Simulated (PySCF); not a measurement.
**Ions at one geometry of [LrF2]+**

PySCF 2.14.0, RKS PBE0, Lr Stuttgart RSC 1997 with ECP60, F def2-SVP; non-relativistic Hamiltonian with scalar-relativistic core potentials where named; density fitting; no spin-orbit coupling; singlets restricted, open shells unrestricted. The geometry is relaxed for charge +1, singlet, vacuum:

```xyz
3

Lr    0.0000    0.0000   -0.3245
F     1.5306    0.0000    0.8435
F    -1.5306    0.0000    0.8435
```

Energies count from the relaxed state; an electron taken off or put on is at rest in vacuum. Charges and spins are Mulliken's.

```json
{"state": "charge +1, singlet, vacuum", "energy (eV)": "0.00", "spin squared": "0.00", "charge on Lr1 (e)": "1.61", "spin on Lr1 (e)": "0.00", "dipole about the centre of mass (D)": "6.04"}
{"state": "charge +2, doublet, vacuum", "energy (eV)": "19.07", "spin squared": "0.77", "charge on Lr1 (e)": "2.02", "spin on Lr1 (e)": "-0.07", "dipole about the centre of mass (D)": "2.83"}
```

Task: What does the state charge 0, doublet, vacuum give?

Result: energy (eV) -7.27, spin squared 0.75, charge on Lr1 (e) 0.72, spin on Lr1 (e) 1.01, dipole about the centre of mass (D) 3.66.

With an electron taken off (doublet) the charges change, summed by element, by Lr +0.41 e, F +0.59 e. The vertical ionisation energy is 19.07 eV, against −ε(HOMO) = 16.37 eV of the relaxed state. The level lies 2.7 eV too high, as is usual for semilocal functionals and global hybrids, which keep a self-interaction error.

With an electron put on (doublet) the charges change, summed by element, by Lr -0.89 e, F -0.11 e. The vertical electron affinity is 7.27 eV, against −ε(LUMO) = 9.20 eV of the relaxed state.

Open shells may have lower solutions than those found.

No other spin state of this charge was computed.

Time and hardware: 4 timed runs behind this (inputs of 3 atoms) took 3.3 to 29 s of wall time each, on 2 threads of Arm Neoverse V1. The hosts were shared with other jobs.
